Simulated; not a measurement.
Os4+, configuration [Xe] 4f14 5d4 (the NIST ground configuration).

All-electron calculation, Dirac Kohn-Sham, BP86, spin-unpolarised, spherical densities, finite nucleus; open shells are shared between the two j in proportion to 2j + 1; Fermi nuclear charge, rms radius 5.4126 fm. Program: a radial shooting solver on a logarithmic mesh with Libxc functionals.

Energy parts (hartree):
| part | energy |
|---|---|
| total | -17277.1235 |
| kinetic | 19601.7789 |
| electron-nucleus | -43158.5909 |
| Hartree | 6621.1821 |
| exchange-correlation | -341.4935 |

Orbitals (lengths in bohr, moments of r in powers of bohr):
| orbital | occ. | eigenvalue (hartree) | <1/r> | <r^4> |
|---|---|---|---|---|
| 1s1/2 | 2 | -2711.767 | 90.41 | 5.126e-07 |
| 2s1/2 | 2 | -473.3634 | 22.09 | 0.00007586 |
| 2p1/2 | 2 | -453.4052 | 22.06 | 0.00004542 |
| 2p3/2 | 4 | -397.1159 | 18.32 | 0.00006777 |
| 3s1/2 | 2 | -111.4559 | 8.111 | 0.002784 |
| 3p1/2 | 2 | -102.4981 | 8.027 | 0.002444 |
| 3p3/2 | 4 | -90.22373 | 7.056 | 0.003285 |
| 3d3/2 | 4 | -75.17100 | 6.951 | 0.002209 |
| 3d5/2 | 6 | -72.51233 | 6.725 | 0.002417 |
| 4s1/2 | 2 | -24.85541 | 3.418 | 0.06433 |
| 4p1/2 | 2 | -21.09123 | 3.308 | 0.06962 |
| 4p3/2 | 4 | -18.20786 | 2.971 | 0.09335 |
| 4d3/2 | 4 | -12.02080 | 2.760 | 0.1166 |
| 4d5/2 | 6 | -11.48670 | 2.681 | 0.1277 |
| 5s1/2 | 2 | -5.02967 | 1.357 | 1.826 |
| 5p1/2 | 2 | -3.85650 | 1.235 | 2.634 |
| 4f5/2 | 6 | -3.65732 | 2.261 | 0.3027 |
| 4f7/2 | 8 | -3.55394 | 2.229 | 0.3220 |
| 5p3/2 | 4 | -3.39188 | 1.119 | 3.634 |
| 5d3/2 | 1.6 | -1.80353 | 0.8519 | 11.05 |
| 5d5/2 | 2.4 | -1.75171 | 0.8287 | 12.15 |

The highest occupied level is 5d5/2 at -47.666 eV. For comparison, the ionisation energy in NIST's Atomic Spectra Database is 55 eV (theoretical). In exact Kohn-Sham theory the highest level is minus the ionisation energy, but local and semilocal functionals leave it too shallow, through self-interaction and a potential that decays too fast; potentials with the right tail come closer. The electron density at the nucleus is 1.676e+06 e/bohr^3. The density falls to 0.001 e/bohr^3 at r = 3.17 bohr. Summed over all electrons, <r^2> = 32.66 bohr^2, which gives a Langevin (diamagnetic) susceptibility term of -25.9 x 10^-6 cm^3/mol.

Beside tabulated values, note that spin-unpolarised runs miss the spin-polarisation part of the exchange energy of open shells.

Timing: the calculation behind this took 0.14 s on one thread of Arm Neoverse V2. The host was shared with other jobs, which can slow a run.
